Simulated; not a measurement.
Results of a calculation; reference values are marked as such.
Ionisation of the americium ion Am24+, [Xe] 4f14 5d3, to Am25+, [Xe] 4f14 5d2, under several functionals. Scalar-relativistic Kohn-Sham, spin-polarised, spherical densities, finite nucleus; open shells are filled with parallel spins first (spin-orbit coupling, left out, can overturn this in heavy ions); a radial shooting solver on a logarithmic mesh with Libxc functionals.

functional	E(Am24+) (hartree)	Exc (hartree)	IE (eV)	-e(HOMO) (eV)	<r> HOMO (bohr)	IE error (eV)
AM05	-30135.9386	-462.7141	643.23	628.20	0.7214	-2.8
LDA (Slater exchange, Perdew-Wang correlation)	-30134.9371	-461.6879	643.32	628.26	0.7218	-2.7
PBE	-30150.1086	-476.7316	643.12	628.14	0.7219	-2.9
HCTH/407	-30164.4207	-491.4900	646.01	631.06	0.7187	0.0
MS2 meta-GGA	-30149.6826	-474.9043	643.36	628.51	0.7215	-2.6
Wu-Cohen GGA	-30148.2807	-474.9008	643.17	628.17	0.7218	-2.8

NIST Atomic Spectra Database: 646 eV (theoretical). Closest: HCTH/407. The Delta-SCF values span 2.88 eV, the total energies 29.48 hartree. The highest occupied level is 5d. Open shells are spherical and high-spin; term and fine-structure splittings are not resolved. Spin-orbit splitting is averaged out at the scalar-relativistic level.

Timing: 12 timed runs behind this took 0.18 to 0.23 s of wall time each (median 0.2 s), on one thread (processor not recorded).
